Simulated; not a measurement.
Ionisation ladder of nickel, from Ni22+ to Ni27+. Each ion is in the ground configuration listed by NIST, and IE = E(next ion) - E(this ion), with E = 0 for the bare nucleus. Calculated with a radial shooting solver on a logarithmic mesh with Libxc functionals: scalar-relativistic Kohn-Sham, LDA (Slater exchange, VWN5 correlation), spin-polarised, spherical densities, finite nucleus; open shells are filled with parallel spins first; Fermi nuclear charge, rms radius 3.7757 fm.

species  configuration  E (hartree)  IE, Delta-SCF (eV)  -e(HOMO) (eV)   HOMO  <r> HOMO (bohr)  IE, NIST (eV)       kind  error (eV)
Ni22+     [He] 2s2 2p2  -1096.23662              2005.9         1950.0  2p up            0.197           2008  semi-emp.        -2.2
Ni23+     [He] 2s2 2p1  -1022.52111              2117.3         2062.1  2p up            0.194           2131  semi-emp.       -13.2
Ni24+         [He] 2s2   -944.71228              2289.2         2247.4     2s            0.224           2296  semi-emp.        -6.4
Ni25+         [He] 2s1   -860.58551              2397.6         2355.9  2s up            0.221         2399.3     theory        -1.7
Ni26+             [He]   -772.47585             10272.1        10102.1     1s           0.0537        10288.9     theory       -16.8
Ni27+              1s1   -394.98307             10748.0        10575.9  1s up           0.0529        10775.4     theory       -27.4

Reference values: NIST Atomic Spectra Database (exp. = measured, semi-emp. = semi-empirical, theory = theoretical value adopted there). Errors are taken from the NIST values before rounding. The ionisation energy per charge of the ion left behind rises most, in proportion, at Ni26+ ([He]), from 92.215 to 380.45 eV. Against the entries that are not theoretical the mean signed error is -0.3 % and the largest -0.6 %. Open shells are spherical and high-spin; term and fine-structure splittings are not resolved.

Run times: 6 timed runs behind this took 0.02 to 0.05 s of wall time each (median 0.04 s), on one thread (processor not recorded).
